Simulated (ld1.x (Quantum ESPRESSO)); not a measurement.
## Building the ultrasoft potential for Cs (PBE, scalar-relativistic).

* Element: caesium
* Generator: ld1.x (Quantum ESPRESSO) 7.5
* Type: ultrasoft
* Functional: PBE
* Relativity: scalar-relativistic
* Frozen core: [Kr] 4d10
* Valence charge: 9
* Reference configuration: 5s2 5p6 5d0 6s0 6p0 (charge +1)
* Partial waves: 5s (bound): rcut 2.20, rcutus 2.50 bohr; 6s (bound, empty): rcut 2.20, rcutus 2.50 bohr; 5p (bound): rcut 2.90, rcutus 3.10 bohr; 6p (bound, empty): rcut 2.90, rcutus 3.10 bohr; 5d (bound, empty): rcut 3.60, rcutus 4.30 bohr; 5d channel at 0.8 Ry: rcut 3.60, rcutus 4.30 bohr
* Local potential: all-electron potential smoothed inside 4.25 bohr (lloc = -1)
* Core correction: Bessel-smoothed model core inside 2.35 bohr
* Augmentation charge: PSQ, inside the norm-conserving radii

Task: Does the generator finish with these settings?

Result: Yes, a potential is produced and its reference levels are reproduced.

Task: Estimate the cutoffs (Ry, on a coarse ladder) from which the occupation-weighted sum of valence levels, in a spherical-Bessel basis at the reference potential, stays within 10 and 1 mRy of its value at 400 Ry.

Result: 8 Ry and 15 Ry.

Task: What does a ghost test show?

Result: No extra level below or beside the all-electron valence levels (s, p, d, f tested).

Task: Is the overlap operator S = 1 + Σ q|β⟩⟨β| positive definite (Bessel basis up to 400 Ry)?

Result: Yes: its lowest eigenvalue is 0.09 (p channel).

Test run stopped at test 1 of 7 (negative rho).

Cost: the calculation behind this took 1.8 s of wall time on one thread (processor not recorded).
